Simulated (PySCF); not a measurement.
Match the calculated data to a structure.

All candidates are C6H8N2O.

* UV, strongest line: among the 8 lowest singlet transitions: S5 at 6.12 eV (203 nm, f = 0.204) [TDDFT CAM-B3LYP/def2-SVPD]
* Triplet: lowest triplet excitation (Tamm–Dancoff): 3.71 eV [TDA CAM-B3LYP/def2-SVPD]
* Polarisability: 88.2 au [CAM-B3LYP/def2-SVPD]
* Rotational structure: rotational constants A, B, C: 2.598, 1.672, 1.030 GHz [GFN2-xTB]
* UV, first state: lowest singlet excitation: 4.62 eV (269 nm, f = 0.004) [TDDFT CAM-B3LYP/def2-SVPD]
* Dipole: 1.40 D [CAM-B3LYP/def2-SVPD]

Gas-phase values; electronic properties from PySCF, density fitting. Levels stand in brackets. The structure is a single GFN2-xTB conformer in the gas phase; no vibrational or solvent corrections.

Question: Which candidate is it?
A. `C=N[C@@H]1C=C[C@H]1NC=O`
B. `COc1nccnc1C`
C. `COc1cc(C)cnn1`
D. `Cc1n[nH]c(C=O)c1C`

Answer: B. It is `COc1nccnc1C`. Numbering: `[CH3:1][O:2][c:3]1[n:4][cH:5][cH:6][n:7][c:8]1[CH3:9]`. Its formula, C6H8N2O, gives 4 degrees of unsaturation: 1 ring and 3 π bonds in the structure found (Kekulé form). The optimised geometry has point group Cs and is an asymmetric top.

The others, at the same levels:
- `COc1cc(C)cnn1` fails: its computed lowest singlet excitation is 3.88 eV (320 nm, f = 0.004) (against 4.62 eV), lowest triplet excitation (Tamm–Dancoff) is 3.12 eV (against 3.71 eV) and strongest line among the 8 lowest singlet transitions is S7 at 6.94 eV (179 nm, f = 0.478) (against S5 at 6.12 eV).
- `Cc1n[nH]c(C=O)c1C` fails: its computed lowest singlet excitation is 3.98 eV (312 nm, f = 0.000) (against 4.62 eV), lowest triplet excitation (Tamm–Dancoff) is 3.36 eV (against 3.71 eV) and strongest line among the 8 lowest singlet transitions is S3 at 5.21 eV (238 nm, f = 0.294) (against S5 at 6.12 eV).
- `C=N[C@@H]1C=C[C@H]1NC=O` fails: its computed lowest triplet excitation (Tamm–Dancoff) is 3.98 eV (against 3.71 eV), strongest line among the 8 lowest singlet transitions is S6 at 6.99 eV (177 nm, f = 0.185) (against S5 at 6.12 eV) and static isotropic polarisability is 85.2 au (against 88.2 au).

Each candidate is one conformer, not necessarily the lowest. Dipoles, sizes and rotational constants follow the conformer. The torsions of the flexible species, by atom-mapped SMILES:
- `[CH3:1][O:2][c:3]1[n:4][cH:5][cH:6][n:7][c:8]1[CH3:9]`: C1–O2–C3–N4 0°
- `[CH3:1][O:2][c:3]1[cH:4][c:5]([CH3:6])[cH:7][n:8][n:9]1`: C1–O2–C3–C4 180°
- `[CH3:1][c:2]1[n:3][nH:4][c:5]([CH:6]=[O:7])[c:8]1[CH3:9]`: N4–C5–C6–O7 0°
- `[CH2:1]=[N:2][C@@H:3]1[CH:4]=[CH:5][C@H:6]1[NH:7][CH:8]=[O:9]`: C1–N2–C3–C4 134°, C5–C6–N7–C8 -158°, C6–N7–C8–O9 3°

Timing: 4 timed runs behind this (TDDFT CAM-B3LYP/def2-SVPD; inputs of 17 atoms) took 43 s to 3 min of wall time each, on one thread of Intel Xeon (where recorded). Some hosts were shared, so the times are rough.
